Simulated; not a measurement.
Reactions of `OPS`.

Computed with an electronic-structure code on PBE0-D4/def2-TZVP structures; ΔE is electronic, products minus reactants. CCSD(T)/CBS is the MP2 limit (def2-TZVPP, def2-QZVPP) plus CCSD(T) − MP2 in def2-TZVPP, frozen cores. This one scheme is used for every species, atoms too. Functionals use def2-TZVPP. Open shells (•) are unrestricted, without spin–orbit coupling. Spin–orbit coupling would lower the free atoms: a little for O, S. def2 core potentials past Kr. For Ga, In outer-core shells are correlated without core-valence functions, so the limit isn't a true one: a few kJ/mol of doubt a bond, and 10 to 20 or more in all where bonds break to atoms. Scalar relativity is left out up to krypton. One conformer a species, not always the lowest. Close contacts that the SMILES don't draw, and that count in the energies: Ga···O 2.19 Å in `OP[SiH2][GaH2]`; Ga···S 2.53 Å in `S[PH][GaH2]`.

```
                                       reaction  CCSD(T)/CBS(def2) (kJ/mol)
                      `OPS` + H₂O → `OPO` + H₂S                          -4
                    `OPS` + `BN` → `NBPS` + H₂O                           3
                    `OPS` → 3 H• + O• + P• + S•                        1814
      `OPS` + disilane → `OP[SiH2][SiH3]` + H₂S                           ?
`OPS` + `[SiH3][GaH2]` → `OP[SiH2][GaH2]` + H₂S                         -16
         `OPS` + `[InH3]` → `O[PH][InH2]` + H₂S                          -7
         `OPS` + `[GaH3]` → `S[PH][GaH2]` + H₂O                           ?
        `OPS` + `C[SiH2]N` → `C[SiH2]NPS` + H₂O                          -1
                        `OPS` + H₂ → `PS` + H₂O                           ?
          `OPS` + `N[SiH3]` → `[SiH3]NPS` + H₂O                          -3
```

Q: Fill in the missing values. (Estimate.)

A: the program gave: `OPS` + disilane → `OP[SiH2][SiH3]` + H₂S: +21.2 kJ/mol; `OPS` + `[GaH3]` → `S[PH][GaH2]` + H₂O: -63.2 kJ/mol; `OPS` + H₂ → `PS` + H₂O: -11.4 kJ/mol.

Largest T1 diagnostic: 0.015, for `O[PH][InH2]`.

Wall times of runs on species here (2 to 13 atoms): PBE0-D4/def2-TZVPP single point (20 runs), 0.05 to 5.5 s each on 2 to 4 threads; PBE0-D4/def2-TZVP vibrational analysis (19 runs), 0.15 s to 4 min each on 2 to 4 threads, plus one NVIDIA H100 GPU for one of the runs. They ran on various AMD EPYC, Arm Neoverse and Intel Xeon processors (where recorded). Some hosts and some GPUs were shared with other jobs. The program was a development build.
